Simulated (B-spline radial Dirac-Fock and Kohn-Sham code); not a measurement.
## EELS cross sections of the W L2 (2p1/2) edge

System: atomic tungsten in the configuration [Xe] 4f14 5d4 6s2. Method: the first Born approximation with generalised oscillator strengths from a Dirac-Hartree-Slater potential (longitudinal and transverse terms; continuum final states only, so no white lines or fine structure). Computed with a radial B-spline solver. The edge is taken at 11544.0 eV (tabulated value).

The run's input, task.json:

```json
{"items": [{
  "Z": 74,
  "q": 0,
  "cfg": [[1, 0, 2], [2, 0, 2], [2, 1, 6], [3, 0, 2], [3, 1, 6], [3, 2, 10], [4, 0, 2], [4, 1, 6], [4, 2, 10], [4, 3, 14], [5, 0, 2], [5, 1, 6], [5, 2, 4], [6, 0, 2]],
  "A": 184,
  "rrms": 5.3658,
  "do": "eels",
  "beams": [[60, 10], [60, 50], [80, 5], [80, 100], [100, 50], [120, 5], [120, 10], [120, 20], [120, 50], [200, 10], [200, 50], [200, 100], [300, 5], [300, 100]],
  "edges": {"L2": 11544.0}
}]}
```

Launch: `python xray2_run.py task.json out`

Edge shape dσ/dE in barn per eV:

```
E − edge (eV)  120 kV, 5 mrad  200 kV, 50 mrad  300 kV, 5 mrad
            1        6.36e-05          0.00686        0.000202
            3        7.15e-05          0.00770        0.000227
            6        7.91e-05          0.00852        0.000252
           10        8.53e-05          0.00919        0.000271
           15        8.93e-05          0.00962        0.000284
           20        9.04e-05          0.00976        0.000287
           30        8.92e-05          0.00964        0.000283
           40        8.75e-05          0.00947        0.000277
           50        8.67e-05          0.00940        0.000274
           65        8.64e-05          0.00939        0.000273
           80        8.62e-05          0.00937        0.000272
          100        8.52e-05          0.00928        0.000269
          125        8.41e-05          0.00918        0.000266
          150        8.34e-05          0.00912        0.000263
          200        8.16e-05          0.00896        0.000258
          250        7.99e-05          0.00881        0.000252
          300        7.82e-05          0.00866        0.000247
```

For the first setting the maximum lies 20 eV above the edge. The intensity 300 eV above the edge is 86 % of the maximum.
